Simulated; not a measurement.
Reactions of C₂H₁₀OSi₂ (`C[SiH2]C[SiH2]O`).

Computed with an electronic-structure code on PBE0-D4/def2-TZVP structures; ΔE is electronic, products minus reactants. CBS: MP2 limit from def2 TZ/QZ plus the TZ coupled-cluster correction, frozen cores. This one scheme is used for every species. DFT in def2-TZVPP. Elements past krypton have def2 core potentials. For Te outer-core shells are correlated without core-valence functions, which leaves a few kJ/mol of doubt a bond. Each species was taken in one conformer, which may not be the lowest.

```json
{"reaction": "`C[SiH2]C[SiH2]O` + H₂O → `O[SiH2]C[SiH2]O` + CH₄", "PBE0-D4 (eV)": "-1.10", "CCSD(T)/CBS(def2) (eV)": "-1.13"}
{"reaction": "`C[SiH2]C[SiH2]O` + SiH₄ → `O[SiH2][SiH3]` + `C[SiH2]C`", "PBE0-D4 (eV)": "0.09", "CCSD(T)/CBS(def2) (eV)": "0.20"}
{"reaction": "`C[SiH2]C[SiH2]O` + `NB(F)[TeH]` → `C[SiH2]B(N)F` + `O[SiH2]C[TeH]`", "PBE0-D4 (eV)": "0.95", "CCSD(T)/CBS(def2) (eV)": "0.93"}
{"reaction": "`C[SiH2]C[SiH2]O` + HCl → `C[SiH2]C[SiH2]Cl` + H₂O", "PBE0-D4 (eV)": "-0.17", "CCSD(T)/CBS(def2) (eV)": "-0.14"}
{"reaction": "`C[SiH2]C[SiH2]O` → `C[SiH2]C` + `O[SiH]`", "PBE0-D4 (eV)": "2.08", "CCSD(T)/CBS(def2) (eV)": "2.01"}
{"reaction": "`C[SiH2]C[SiH2]O` + H–F → `C[SiH2]CF` + `O[SiH3]`", "PBE0-D4 (eV)": "1.29", "CCSD(T)/CBS(def2) (eV)": "1.35"}
```

Largest T1 diagnostic: 0.016, for `O[SiH]`.

Wall-clock times of runs on species here: PBE0-D4/def2-TZVP vibrational analysis (12 runs), 0.8 s to 3.1 min each. They ran on 2 to 4 threads of various AMD EPYC, Arm Neoverse and Intel Xeon processors (where recorded). Some shared hosts; development build.
